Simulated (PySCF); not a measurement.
# U⁵⁵⁺: ionisation energy

U⁵⁵⁺ [Kr] 4d1 (2D) → U⁵⁶⁺ [Kr] (1S), as a difference of total energies. Computed with PySCF 2.14 in an uncontracted even-tempered set (18 s from 7.7 bohr⁻², ratio 2.5; 14 p from 10 bohr⁻², ratio 2.5; 8 d from 10 bohr⁻², ratio 2.5; 4 f from 41 bohr⁻², ratio 2.7; 3 g from 61 bohr⁻², ratio 2.7), with the spin-free X2C one-electron Hamiltonian (Gaussian nucleus). Correlated levels: outer shells: [Ar] 3d10 frozen; virtual orbitals above 40 to 60 times the deepest correlated orbital energy dropped. The calculations carry no spin-orbit coupling.

| method | ionisation energy (eV) |
| --- | --- |
| UHF | 3266.9 |
| LDA | 3270.0 |
| PBE | 3270.3 |
| PBE0 | 3269.9 |
| r2SCAN | 3269.2 |
| MP2 (outer shells) | 3266.7 |
| SCS-MP2 (outer shells) | 3266.7 |

A first-order spin-orbit estimate (lowest level to lowest level, LS coupling) adds 35.755 eV.

Breit and QED terms and the two-electron picture change are absent.

First order in ζ underestimates the shift of j = l − 1/2 levels at high Z.

For comparison: 3301 ± 5 eV (theoretical estimate listed by NIST; NIST Atomic Spectra Database, ionization energies).
